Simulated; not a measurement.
All-electron atom: No+ in [Rn] 5f14 7s0.5 6f0.5 (fractional occupations, a model configuration). Calculated with a radial shooting solver on a logarithmic mesh with Libxc functionals: scalar-relativistic Kohn-Sham, PBE, spin-polarised, spherical densities, finite nucleus; open shells are filled with parallel spins first (spin-orbit coupling, left out, can overturn this in heavy ions); Fermi nuclear charge, rms radius 5.9 fm (estimated from 0.836 A^(1/3) + 0.57 fm).

Local quantities along the radius. ELF = 1/(1 + alpha^2) is the electron localisation function; alpha = (tau - tau_W)/tau_unif compares the Pauli kinetic energy density with that of the uniform gas (summed over spins). tau is taken from the large components.

r (bohr)     ELF    alpha
0.0005871  1.000  0.01457
0.0008348  1.000  0.01741
0.001187   1.000  0.02175
0.001688   0.999  0.02881
0.0024     0.998  0.04127
0.003413   0.996  0.06563
0.004852   0.986   0.1196
0.0069     0.938   0.2564
0.009733   0.729   0.6091
0.01384    0.386    1.261
0.01968    0.393    1.242
0.02798    0.678   0.6886
0.03978    0.721   0.6214
0.05657    0.405    1.212
0.08044    0.486    1.029
0.1144     0.693   0.6655
0.1626     0.342    1.388
0.2312     0.619   0.7841
0.3288     0.605   0.8087
0.4675     0.325    1.442
0.6648     0.640   0.7506
0.9453     0.470    1.062
1.344      0.507   0.9868
1.911      0.399    1.228
2.696      0.108    2.881
3.833      0.062    3.884
5.451      0.004    15.40
7.75       0.006    13.01
11.02      0.010    9.826
15.67      0.002    20.55
22.28      0.000    140.8

On this mesh the ELF has minima near r = 0.017, 0.067, 0.16, 0.47 bohr, which separate the shells, and maxima near 0.033 (0.75), 0.11 (0.69), 0.28 (0.71), 0.66 (0.64), 1.3 (0.51).

Run time: the run behind this needed 4.3 s (wall time) on one thread (processor not recorded).
